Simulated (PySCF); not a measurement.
PySCF input for SeCl4, SMILES Cl[Se](Cl)(Cl)Cl, HF/def2-TZVP. Geometry: PBE-D3(BJ)/def2-SVP. The isomer is the one that the SMILES or the coordinates give; other isomers of the formula were not compared.

```python
import numpy as np
from pyscf import gto, scf, dft, lo
from pyscf.data import radii
from pyscf.prop.polarizability import rks as pol

mol = gto.M(
    atom='''
    Se   -0.00000000    0.00000000    0.38577331
    Cl    1.72165539   -0.00000000   -1.01166988
    Cl   -0.00000000    2.34341952    0.62589658
    Cl   -1.72165537   -0.00000000   -1.01166989
    Cl   -0.00000000   -2.34341952    0.62589658
    ''',
    basis='def2-TZVP',
    charge=0,
    spin=0,
    symmetry=True,
    max_memory=1600,
    verbose=4,
)
mf = scf.RHF(mol).density_fit(auxbasis='def2-universal-jkfit')
mf.conv_tol = 1e-10
mf.max_cycle = 100
mf.kernel()
mf.analyze()

# [left out here: the lines that compute and print the populations, bond orders and multipoles]
```

Log of the run:

```
PySCF version 2.14.0

[INPUT] verbose = 4
[INPUT] num. atoms = 5
[INPUT] num. electrons = 102
[INPUT] charge = 0
[INPUT] spin (= nelec alpha-beta = 2S) = 0
[INPUT] symmetry True subgroup None
[INPUT] Mole.unit = angstrom
[INPUT] Symbol           X                Y                Z      unit          X                Y                Z       unit  Magmom
[INPUT]  1 Se     0.000000000000   0.000000000000   0.385773310000 AA    0.000000000000   0.000000000000   0.729005902067 Bohr   0.0
[INPUT]  2 Cl     1.721655390000   0.000000000000  -1.011669880000 AA    3.253457167981   0.000000000000  -1.911779001672 Bohr   0.0
[INPUT]  3 Cl     0.000000000000   2.343419520000   0.625896580000 AA    0.000000000000   4.428421087760   1.182773118502 Bohr   0.0
[INPUT]  4 Cl    -1.721655370000   0.000000000000  -1.011669890000 AA   -3.253457130187   0.000000000000  -1.911779020569 Bohr   0.0
[INPUT]  5 Cl     0.000000000000  -2.343419520000   0.625896580000 AA    0.000000000000  -4.428421087760   1.182773118502 Bohr   0.0

nuclear repulsion = 795.902652330892
point group symmetry = C2v
symmetry origin: [6.29908716e-09 0.00000000e+00 3.14954362e-09]
symmetry axis x: [ 1.00000000e+00  0.00000000e+00 -1.07740287e-09]
symmetry axis y: [0.00000000e+00 1.00000000e+00 2.22044605e-16]
symmetry axis z: [1.07740287e-09 0.00000000e+00 1.00000000e+00]
num. orbitals of irrep A1 = 71
num. orbitals of irrep A2 = 29
num. orbitals of irrep B1 = 48
num. orbitals of irrep B2 = 48
number of shells = 68
number of NR pGTOs = 355
number of NR cGTOs = 196
basis = def2-TZVP
ecp = {}


[settings echo left out]
init E= -4237.19486165721
HOMO (A1) = -0.326015430688603  LUMO (A1) = -0.0864203074918564  gap/eV = 6.51972
cycle= 1 E= -4237.62125743273  delta_E= -0.426  |g|= 0.817  |ddm|= 2.24
HOMO (A1) = -0.42860785456844  LUMO (A1) = -0.170897302739533  gap/eV = 7.01266
cycle= 2 E= -4237.67342468254  delta_E= -0.0522  |g|= 0.803  |ddm|= 1.53
HOMO (A1) = -0.391250871520182  LUMO (A1) = -0.0554240351119972  gap/eV = 9.13831
cycle= 3 E= -4237.81768496286  delta_E= -0.144  |g|= 0.0549  |ddm|= 0.627
HOMO (A1) = -0.392185477237504  LUMO (A1) = -0.0355941632310497  gap/eV = 9.70334
cycle= 4 E= -4237.82040673208  delta_E= -0.00272  |g|= 0.0281  |ddm|= 0.122
HOMO (A1) = -0.390241167314514  LUMO (A1) = -0.035393759359696  gap/eV = 9.65589
cycle= 5 E= -4237.82121754884  delta_E= -0.000811  |g|= 0.0113  |ddm|= 0.0729
HOMO (A1) = -0.390813871321665  LUMO (A1) = -0.0347261858303192  gap/eV = 9.68964
cycle= 6 E= -4237.82143511944  delta_E= -0.000218  |g|= 0.00424  |ddm|= 0.0519
HOMO (A1) = -0.3905241332006  LUMO (A1) = -0.0346768261906512  gap/eV = 9.68310
cycle= 7 E= -4237.82146016896  delta_E= -2.5e-05  |g|= 0.00115  |ddm|= 0.0211
HOMO (A1) = -0.390445635272783  LUMO (A1) = -0.0345398843918545  gap/eV = 9.68469
cycle= 8 E= -4237.8214619443  delta_E= -1.78e-06  |g|= 0.000337  |ddm|= 0.00577
HOMO (A1) = -0.390481170263808  LUMO (A1) = -0.03454555013478  gap/eV = 9.68550
cycle= 9 E= -4237.82146208264  delta_E= -1.38e-07  |g|= 0.000137  |ddm|= 0.00119
HOMO (A1) = -0.390496116108846  LUMO (A1) = -0.0345476986465876  gap/eV = 9.68585
cycle= 10 E= -4237.82146210976  delta_E= -2.71e-08  |g|= 4.72e-05  |ddm|= 0.000493
HOMO (A1) = -0.390504911967287  LUMO (A1) = -0.0345513697237188  gap/eV = 9.68599
cycle= 11 E= -4237.82146211287  delta_E= -3.11e-09  |g|= 1.54e-05  |ddm|= 0.000192
HOMO (A1) = -0.390506670824436  LUMO (A1) = -0.0345523606856517  gap/eV = 9.68601
cycle= 12 E= -4237.82146211307  delta_E= -1.94e-10  |g|= 5.01e-06  |ddm|= 4.1e-05
HOMO (A1) = -0.390506520609353  LUMO (A1) = -0.0345518257283892  gap/eV = 9.68602
cycle= 13 E= -4237.82146211308  delta_E= -1.09e-11  |g|= 1.91e-06  |ddm|= 1.09e-05
HOMO (A1) = -0.390506443990382  LUMO (A1) = -0.0345521389057097  gap/eV = 9.68601
Extra cycle  E= -4237.82146211309  delta_E= -9.09e-12  |g|= 1.19e-06  |ddm|= 3.63e-06
converged SCF energy = -4237.82146211309
**** SCF Summaries ****
Total Energy =                       -4237.821462113085545
Nuclear Repulsion Energy =             795.902652330892465
One-electron Energy =                -7468.336097707377121
Two-electron Energy =                 2434.611983263399907
Two-electron Coulomb Energy =         2630.304084415693978
DFT Exchange-Correlation Energy =     -195.692101152294072
HOMO-LUMO gap [eV] =                     9.686010001139879
Wave-function symmetry = A1
occupancy for each irrep:     A1   A2   B1   B2
                              22    5   12   12
**** MO energy ****
MO #1 (A1 #1), energy= -461.078964181641 occ= 2
MO #2 (B1 #1), energy= -104.916669921432 occ= 2
MO #3 (A1 #2), energy= -104.916668160452 occ= 2
MO #4 (B2 #1), energy= -104.82130078755 occ= 2
MO #5 (A1 #3), energy= -104.821296340348 occ= 2
MO #6 (A1 #4), energy= -60.8732556641466 occ= 2
MO #7 (B2 #2), energy= -54.4738332269191 occ= 2
MO #8 (B1 #2), energy= -54.4732535730232 occ= 2
MO #9 (A1 #5), energy= -54.472520351884 occ= 2
MO #10 (B1 #3), energy= -10.6423405030311 occ= 2
[...]
MO #195 (B1 #48), energy= 25.4154459050743 occ= 0
MO #196 (B2 #48), energy= 25.7454896629424 occ= 0
 ** Mulliken pop on meta-lowdin orthogonal AOs  **
 ** Mulliken pop  **
pop of  0 Se 1s           1.99997
pop of  0 Se 2s           1.99974
pop of  0 Se 3s           1.99909
pop of  0 Se 4s           1.82708
pop of  0 Se 5s           0.00124
pop of  0 Se 6s           0.00146
pop of  0 Se 2px          1.99999
pop of  0 Se 2py          1.99999
pop of  0 Se 2pz          1.99999
pop of  0 Se 3px          1.99990
pop of  0 Se 3py          1.99990
pop of  0 Se 3pz          1.99992
pop of  0 Se 4px          0.80065
pop of  0 Se 4py          0.91113
pop of  0 Se 4pz          1.13916
pop of  0 Se 5px          0.01779
pop of  0 Se 5py          0.01000
pop of  0 Se 5pz          0.01334
pop of  0 Se 6px          0.00020
pop of  0 Se 6py          0.00052
pop of  0 Se 6pz          0.00051
pop of  0 Se 3dxy         1.99991
pop of  0 Se 3dyz         1.99990
pop of  0 Se 3dz^2        1.99990
pop of  0 Se 3dxz         1.99990
pop of  0 Se 3dx2-y2      1.99990
pop of  0 Se 4dxy         0.01258
pop of  0 Se 4dyz         0.01132
pop of  0 Se 4dz^2        0.01662
pop of  0 Se 4dxz         0.02223
pop of  0 Se 4dx2-y2      0.03099
pop of  0 Se 5dxy         0.00026
pop of  0 Se 5dyz         0.00036
pop of  0 Se 5dz^2        0.00029
pop of  0 Se 5dxz         0.00049
pop of  0 Se 5dx2-y2      0.00196
pop of  0 Se 6dxy         0.00006
pop of  0 Se 6dyz         0.00005
pop of  0 Se 6dz^2        0.00012
pop of  0 Se 6dxz         0.00016
pop of  0 Se 6dx2-y2      0.00043
pop of  0 Se 4f-3         0.00180
pop of  0 Se 4f-2         0.00082
pop of  0 Se 4f-1         0.00120
pop of  0 Se 4f+0         0.00091
pop of  0 Se 4f+1         0.00140
pop of  0 Se 4f+2         0.00255
pop of  0 Se 4f+3         0.00155
pop of  1 Cl 1s           2.00000
pop of  1 Cl 2s           1.99995
pop of  1 Cl 3s           1.93081
pop of  1 Cl 4s           0.00128
pop of  1 Cl 5s           0.00009
pop of  1 Cl 2px          1.99998
pop of  1 Cl 2py          2.00000
pop of  1 Cl 2pz          1.99999
pop of  1 Cl 3px          1.49739
pop of  1 Cl 3py          1.97399
pop of  1 Cl 3pz          1.68577
pop of  1 Cl 4px          0.00234
pop of  1 Cl 4py          0.00170
pop of  1 Cl 4pz          0.00206
pop of  1 Cl 5px          0.00057
pop of  1 Cl 5py          0.00013
pop of  1 Cl 5pz          0.00042
pop of  1 Cl 6px          0.00032
pop of  1 Cl 6py          0.00016
pop of  1 Cl 6pz          0.00030
pop of  1 Cl 3dxy         0.00152
pop of  1 Cl 3dyz         0.00101
pop of  1 Cl 3dz^2        0.00252
pop of  1 Cl 3dxz         0.01228
pop of  1 Cl 3dx2-y2      0.00648
pop of  1 Cl 4dxy         0.00024
pop of  1 Cl 4dyz         0.00016
pop of  1 Cl 4dz^2        0.00030
pop of  1 Cl 4dxz         0.00037
pop of  1 Cl 4dx2-y2      0.00037
pop of  1 Cl 4f-3         0.00017
pop of  1 Cl 4f-2         0.00024
pop of  1 Cl 4f-1         0.00004
pop of  1 Cl 4f+0         0.00025
pop of  1 Cl 4f+1         0.00053
pop of  1 Cl 4f+2         0.00078
pop of  1 Cl 4f+3         0.00033
pop of  2 Cl 1s           2.00000
pop of  2 Cl 2s           1.99995
pop of  2 Cl 3s           1.95331
pop of  2 Cl 4s           0.00286
pop of  2 Cl 5s           0.00012
pop of  2 Cl 2px          2.00000
pop of  2 Cl 2py          1.99999
pop of  2 Cl 2pz          2.00000
pop of  2 Cl 3px          1.96152
pop of  2 Cl 3py          1.56426
pop of  2 Cl 3pz          1.95361
pop of  2 Cl 4px          0.00185
pop of  2 Cl 4py          0.00203
pop of  2 Cl 4pz          0.00195
pop of  2 Cl 5px          0.00020
pop of  2 Cl 5py          0.00138
pop of  2 Cl 5pz          0.00020
pop of  2 Cl 6px          0.00010
pop of  2 Cl 6py          0.00022
pop of  2 Cl 6pz          0.00009
pop of  2 Cl 3dxy         0.00236
pop of  2 Cl 3dyz         0.00320
pop of  2 Cl 3dz^2        0.00209
pop of  2 Cl 3dxz         0.00004
pop of  2 Cl 3dx2-y2      0.00676
pop of  2 Cl 4dxy         0.00041
pop of  2 Cl 4dyz         0.00044
pop of  2 Cl 4dz^2        0.00013
pop of  2 Cl 4dxz         0.00000
pop of  2 Cl 4dx2-y2      0.00041
pop of  2 Cl 4f-3         0.00038
pop of  2 Cl 4f-2         0.00001
pop of  2 Cl 4f-1         0.00021
pop of  2 Cl 4f+0         0.00010
pop of  2 Cl 4f+1         0.00001
pop of  2 Cl 4f+2         0.00017
pop of  2 Cl 4f+3         0.00019
pop of  3 Cl 1s           2.00000
pop of  3 Cl 2s           1.99995
pop of  3 Cl 3s           1.93081
pop of  3 Cl 4s           0.00128
pop of  3 Cl 5s           0.00009
pop of  3 Cl 2px          1.99998
pop of  3 Cl 2py          2.00000
pop of  3 Cl 2pz          1.99999
pop of  3 Cl 3px          1.49739
pop of  3 Cl 3py          1.97399
pop of  3 Cl 3pz          1.68577
pop of  3 Cl 4px          0.00234
pop of  3 Cl 4py          0.00170
pop of  3 Cl 4pz          0.00206
pop of  3 Cl 5px          0.00057
pop of  3 Cl 5py          0.00013
pop of  3 Cl 5pz          0.00042
pop of  3 Cl 6px          0.00032
pop of  3 Cl 6py          0.00016
pop of  3 Cl 6pz          0.00030
pop of  3 Cl 3dxy         0.00152
pop of  3 Cl 3dyz         0.00101
pop of  3 Cl 3dz^2        0.00252
pop of  3 Cl 3dxz         0.01228
pop of  3 Cl 3dx2-y2      0.00648
pop of  3 Cl 4dxy         0.00024
pop of  3 Cl 4dyz         0.00016
pop of  3 Cl 4dz^2        0.00030
pop of  3 Cl 4dxz         0.00037
pop of  3 Cl 4dx2-y2      0.00037
pop of  3 Cl 4f-3         0.00017
pop of  3 Cl 4f-2         0.00024
pop of  3 Cl 4f-1         0.00004
pop of  3 Cl 4f+0         0.00025
pop of  3 Cl 4f+1         0.00053
pop of  3 Cl 4f+2         0.00078
pop of  3 Cl 4f+3         0.00033
pop of  4 Cl 1s           2.00000
pop of  4 Cl 2s           1.99995
pop of  4 Cl 3s           1.95331
pop of  4 Cl 4s           0.00286
pop of  4 Cl 5s           0.00012
pop of  4 Cl 2px          2.00000
pop of  4 Cl 2py          1.99999
pop of  4 Cl 2pz          2.00000
pop of  4 Cl 3px          1.96152
pop of  4 Cl 3py          1.56426
pop of  4 Cl 3pz          1.95361
pop of  4 Cl 4px          0.00185
pop of  4 Cl 4py          0.00203
pop of  4 Cl 4pz          0.00195
pop of  4 Cl 5px          0.00020
pop of  4 Cl 5py          0.00138
pop of  4 Cl 5pz          0.00020
pop of  4 Cl 6px          0.00010
pop of  4 Cl 6py          0.00022
pop of  4 Cl 6pz          0.00009
pop of  4 Cl 3dxy         0.00236
pop of  4 Cl 3dyz         0.00320
pop of  4 Cl 3dz^2        0.00209
pop of  4 Cl 3dxz         0.00004
pop of  4 Cl 3dx2-y2      0.00676
pop of  4 Cl 4dxy         0.00041
pop of  4 Cl 4dyz         0.00044
pop of  4 Cl 4dz^2        0.00013
pop of  4 Cl 4dxz         0.00000
pop of  4 Cl 4dx2-y2      0.00041
pop of  4 Cl 4f-3         0.00038
pop of  4 Cl 4f-2         0.00001
pop of  4 Cl 4f-1         0.00021
pop of  4 Cl 4f+0         0.00010
pop of  4 Cl 4f+1         0.00001
pop of  4 Cl 4f+2         0.00017
pop of  4 Cl 4f+3         0.00019
 [note: PySCF takes these on meta-Lowdin orbitals]
 ** Mulliken atomic charges  **
charge of    0Se =      1.17078
charge of    1Cl =     -0.12484
charge of    2Cl =     -0.46055
charge of    3Cl =     -0.12484
charge of    4Cl =     -0.46055
Dipole moment(X, Y, Z, Debye):  0.00000, -0.00000, -0.88310
Mulliken charges [ 0.8941 -0.0687 -0.3783 -0.0687 -0.3783] spin [0. 0. 0. 0. 0.]
lowdin charges [ 0.209   0.1035 -0.208   0.1035 -0.208 ] spin [0. 0. 0. 0. 0.]
meta_lowdin charges [ 1.1708 -0.1248 -0.4605 -0.1248 -0.4605] spin [0. 0. 0. 0. 0.]
IAO charges [ 1.2421 -0.1359 -0.4852 -0.1359 -0.4852] spin [0. 0. 0. 0. 0.]
bond order Se1-Cl2: Mayer 1.070, Wiberg (Lowdin) 1.510
bond order Se1-Cl3: Mayer 0.810, Wiberg (Lowdin) 1.260
bond order Se1-Cl4: Mayer 1.070, Wiberg (Lowdin) 1.510
bond order Se1-Cl5: Mayer 0.810, Wiberg (Lowdin) 1.260
dipole / D [ 0.     -0.     -0.8831] traceless quadrupole (Buckingham) / D A [[ 10.1475  -0.      -0.    ]
 [ -0.     -16.5918  -0.    ]
 [ -0.      -0.       6.4443]]
ESP charges [ 0.563   0.0159 -0.2974  0.0159 -0.2974]
Isotropic polarizability 91.5497245565
Polarizability anisotropy 61.3444508594
```

The run converged.
